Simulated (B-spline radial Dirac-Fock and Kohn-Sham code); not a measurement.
The computed values come from a radial atomic solver: ΔSCF Dirac-Fock with Breit, self-energy and vacuum polarisation, finite nucleus, configuration average. The model has no electron correlation.

Q: Identify the element and charge state from the binding energies below (tabulated ground configuration; the least bound level is included).

```
level  binding energy (eV)
2p1/2              27851.8
2p3/2              22649.2
   3s               9453.7
3p3/2               7791.9
4p1/2               4029.1
4p3/2               3628.8
   4d               3295.5
```

A: Cf⁵³⁺: Z = 98 with 45 electrons, [Kr] 4d9.

Q: Identify the element and charge state from the binding energies below (tabulated ground configuration; the least bound level is included).

```tsv
level	binding energy (eV)
K	53484.1
L1	10169.8
L3	8973.0
M1	3342.8
M3	2984.3
M5	2626.0
N1	1558.5
```

A: Tb³⁵⁺: Z = 65 with 30 electrons, [Ar] 3d10 4s2. The hydrogen-like estimate √(E/Ry) = 62.7 for the K level lies 2.3 below Z (screening lowers it, relativity raises it); the outermost level, at 1558.5 eV, fixes the charge.

Q: An atom or ion in its tabulated ground configuration has these computed binding energies (the last is its least bound level). Which is it?

```
level  binding energy (eV)
   1s              52551.2
2p1/2               8812.2
2p3/2               8074.7
3p1/2               2328.9
3d3/2               1834.7
   4s                919.2
   4d                655.6
```

A: Tb²⁰⁺: Z = 65 with 45 electrons, [Kr] 4d9. The hydrogen-like estimate √(E/Ry) = 62.1 for the K level lies 2.9 below Z (screening lowers it, relativity raises it); the outermost level, at 655.6 eV, fixes the charge.

Q: An atom or ion in its tabulated ground configuration has these computed binding energies (the last is its least bound level). Which is it?

```
level  binding energy (eV)
   1s              29628.5
   2s               4897.4
2p1/2               4584.0
3p1/2               1166.4
3d5/2                892.3
   4s                493.9
   4p                440.0
```

A: Sn¹⁶⁺: Z = 50 with 34 electrons, [Ar] 3d10 4s2 4p4. The hydrogen-like estimate √(E/Ry) = 46.7 for the K level lies 3.3 below Z (screening lowers it, relativity raises it); the outermost level, at 440.0 eV, fixes the charge.
